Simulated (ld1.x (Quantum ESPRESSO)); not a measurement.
## Building the TM potential for Br (PBE, scalar-relativistic).

```
Element                 : bromine (Br)
Generator               : ld1.x (Quantum ESPRESSO) 7.5
Type                    : norm-conserving Troullier–Martins (Kleinman–Bylander form)
Functional              : PBE
Relativity              : scalar-relativistic
Frozen core             : [Ar]
Valence charge          : 17
Reference configuration : 3d10 4s2 4p3 (charge +2)
Partial waves           : 4s (bound): rc 0.65 bohr; 4p (bound): rc 1.20 bohr; 3d (bound): rc 0.90 bohr
Local potential         : the d channel
Core correction         : Bessel-smoothed model core inside 0.30 bohr
```

All-electron outer shells of the reference configuration (PBE, scalar-relativistic, ld1.x):

| shell | level (eV) | outermost node (bohr) | outermost maximum (bohr) |
| --- | --- | --- | --- |
| 3p | -197.61 | 0.21 | 0.48 |
| 3d | -90.79 | – | 0.43 |
| 4s | -41.84 | 0.67 | 1.39 |
| 4p | -28.23 | 0.70 | 1.58 |

Problem. Does this generation succeed?

Solution. No. ld1.x (Quantum ESPRESSO) 7.5 stopped with "run_pseudo: Errors in PS-KS equation": the pseudo-atom solver did not find the valence states with the expected number of nodes, which is the usual sign of a ghost state. The 4s radius of 0.65 bohr lies inside the outermost node of the all-electron wave at 0.67 bohr. Before that it printed "Warning: n=1, l=0 expected 0 nodes, found 3".

The calculation behind this lasted 1.4 s of wall time on one thread (processor not recorded).
